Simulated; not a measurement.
Reactions of C$_{2}$H$_{6}$ClIn, SMILES `ClC[CH2][InH2]`.

Computed with an electronic-structure code on PBE0-D4/def2-TZVP structures; ΔE is electronic, products minus reactants. CCSD(T)/CBS adds triple-zeta CCSD(T) − MP2 to the extrapolated MP2 energy (def2 sets, frozen cores). This one scheme is used for every species. Elements past krypton have def2 core potentials. For Ga, In, Sb outer-core shells are correlated without core-valence functions, which leaves a few kJ/mol of doubt a bond. Scalar relativity is left out up to krypton. Each species was taken in one conformer, which may not be the lowest. Close contacts that the SMILES don't draw, and that count in the energies: In···Cl 2.94 Å in `ClC[CH2][InH2]`.

Problem. Order these by ΔE at CCSD(T)/CBS, lowest first. (Estimate.)
A. `ClC[CH2][InH2]` + `N=C=O` → `O=C=[N][InH2]` + `CCCl`
B. `ClC[CH2][InH2]` + `C[S][AlH][OH]` → `C[S][AlH][O][InH2]` + `CCCl`
C. `ClC[CH2][InH2]` + `[NH2][GaH][OH]` → `[OH][GaH][NH][InH2]` + `CCCl`
D. `ClC[CH2][InH2]` + CH₃OH → `COCCCl` + `[InH3]`
E. `ClC[CH2][InH2]` + `[CH3][Sb]([NH2])[SiH3]` → `[NH2][Sb]([SiH3])[InH2]` + `CCCCl`
F. `ClC[CH2][InH2]` + `CBC=S` → `CB(C=S)CCl` + `[CH3][InH2]`
G. `ClC[CH2][InH2]` + CH₄ → `C[CH2][InH2]` + `CCl`

Solution. A (-91.8 kJ/mol), E (-80.1 kJ/mol), B (-67.4 kJ/mol), C (-48.0 kJ/mol), F (-29.5 kJ/mol), G (+42.7 kJ/mol), D (+74.3 kJ/mol).

Largest T1 diagnostic: 0.019, for `CBC=S`.

Wall-clock times of runs on species here: PBE0-D4/def2-TZVP vibrational analysis (18 runs), 1.7 s to 4.4 min each. They ran on 2 to 4 threads of various AMD EPYC, Arm Neoverse and Intel Xeon processors (where recorded), plus one NVIDIA H100 GPU for one of the runs. Some shared hosts and GPUs; development build.
